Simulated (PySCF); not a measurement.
Species: AsH2(CF3), CH2AsF3.
Bonds: As1–C4, C4–F5, C4–F6, C4–F7. Hydrogens: H2, H3 on As1.

The closed-shell ground state was solved at several levels (PySCF, density fitting, gas phase). Isolated species at its PBE0-D3(BJ)/def2-SVP geometry, gas phase. The calculation is non-relativistic and has no spin–orbit coupling, an omission that weighs most on arsenic.

| level | basis functions | HOMO (eV) | LUMO (eV) | gap (eV) | dipole (D) |
| --- | --- | --- | --- | --- | --- |
| CAM-B3LYP/def2-SVPD | 143 | -9.73 | 0.43 | 10.16 | 2.01 |
| B3LYP/pcJ-1 (pcSseg-1 on As) | 169 | -8.16 | -0.54 | 7.62 | 1.80 |
| PBE0/pcSseg-1 | 119 | -8.37 | -0.30 | 8.07 | 1.79 |

Question: What might wB97X-D/pcSseg-1 (119 basis functions) give for the same quantities?

Answer: HOMO -10.23 eV, LUMO 1.46 eV, gap 11.69 eV, dipole 1.89 D.

Question: Over all these levels, which gives the widest orbital gap and which the narrowest?

Answer: wB97X-D/pcSseg-1 (range-separated hybrid) has the widest, 11.69 eV, and B3LYP/pcJ-1 (pcSseg-1 on As) (global hybrid, 20 % exact exchange) the narrowest, 7.62 eV. Functional and basis both differ between the two, so the spread mixes both effects.

Question: How far do the dipole and the HOMO energy spread over the levels?

Answer: The dipole runs from 1.79 to 2.01 D (mean 1.87 D) and the HOMO from -10.23 to -8.16 eV.

Timing: 4 timed runs behind this (inputs of 7 atoms) needed 5.9 to 16 s of wall time each, on one thread (processor not recorded). Among them: PBE0/pcSseg-1 NMR shielding, 5.9 s; wB97X-D/pcSseg-1 NMR shielding, 6.6 s; TDDFT CAM-B3LYP/def2-SVPD, 11 s. The times give a sense of scale, and aren't a controlled comparison.
